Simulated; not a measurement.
C2H2N2, SMILES `[C-]#[N+][C]N` (charge 0, multiplicity 3).

Cartesian coordinates (Å):
```xyz
6

C      2.4570    -0.5459     0.7586
N      1.3506    -0.3227     0.3747
C      0.2118    -0.1230    -0.2224
N     -0.9852     0.2582     0.3048
H     -1.3143     1.1690     0.0111
H     -1.7199    -0.4357     0.2502
```
Charge 0, spin multiplicity 3.

**Question.** Give the CASSCF energy and the corrected energy for frozen-core fic-MRCISD+Q@CASSCF(2e,2o)/cc-pVTZ // PBE0-D3(BJ)/def2-TZVP.

**Answer.** 
| Property | Result |
|---|---|
| CASSCF energy | -185.7216 Ha |
| corrected energy | -186.3919 Ha |
| weight of the reference | 0.864 |

For a triplet the (2e,2o) space holds a single configuration, so both active orbitals are singly occupied by construction and the CASSCF energy equals the ROHF energy.
